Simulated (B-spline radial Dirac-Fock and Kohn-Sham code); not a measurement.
Binding energies of Bh⁹³⁺

System: the Bh⁹³⁺ ion in the configuration [Ne] 3s2 3p2 (predicted ground configuration); nuclear rms radius 5.9733 fm (A = 270).

The computed values come from a radial finite-basis atomic code: multi-electron Dirac-Fock with separately optimised hole states, Breit and Lamb-shift corrections added in first order. No correlation. Energies are counted from the vacuum level.

All terms are in eV, carry their sign (relaxation lowers the binding energy) and add up to the binding energy; ⟨r⟩ is the mean radius of the orbital in the initial state.

```tsv
subshell	−ε (Koopmans)	relaxation	Breit	QED	binding energy	⟨r⟩ (bohr)
1s	180354.6	-42.02	-806.05	-446.83	179059.7	0.011
2s	43678.3	-7.17	-105.81	-84.55	43480.8	0.043
2p1/2	42759.3	-11.62	-178.42	-15.46	42553.8	0.034
2p3/2	34175.2	-6.23	-75.42	-13.54	34080.0	0.046
3s	17405.8	-0.70	-27.18	-22.13	17355.8	0.109
3p	15526.1	-0.66	-26.76	-4.99	15493.7	0.119
```

For the deepest level, K (1s), the Breit terms make up -0.450 % of the binding energy, QED -0.250 % and orbital relaxation -0.023 %.

Spin-orbit splittings: 2p 8473.8 eV.

Going to the tabulated ground configuration of the next ion removes an electron from M2,3 (3p), computed at 15493.7 eV. NIST lists 17000 ± 400 eV as the ionisation energy of this species (theoretical), +1506.34 eV from the computed value. Where a p, d or f shell is open in either ion the computed value averages over both j values and all terms, while the table refers to the lowest levels; that difference holds spin-orbit splitting (largest in heavy or highly charged ions), term energies where several electrons share open shells, and correlation, and it can reach 10 % or more.
